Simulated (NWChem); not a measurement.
|  | SMILES | formula | geometry optimised at |
|---|---|---|---|
| A | C[O][Pb][Cl] | CH3ClOPb, singlet | PBE0/def2-SVP |
| B | O[Si](F)(F)I | SiHOIF2 | PBE0/def2-SVP |
| C | [CH3][Be][Cl] | CH3BeCl | PBE0/def2-SVP |
| D | O[Si](F)(F)F | SiHOF3 | PBE0/def2-SVP |

Task: Rank by vertical ionisation energy (ΔSCF), lowest first, as NWChem gives it at PBE/def2-SVP; def2 core potentials past Kr. Flexible species stand in one conformer each, which need not be the lowest.

Result: A (9.08 eV), B (10.34 eV), C (11.10 eV), D (12.71 eV)
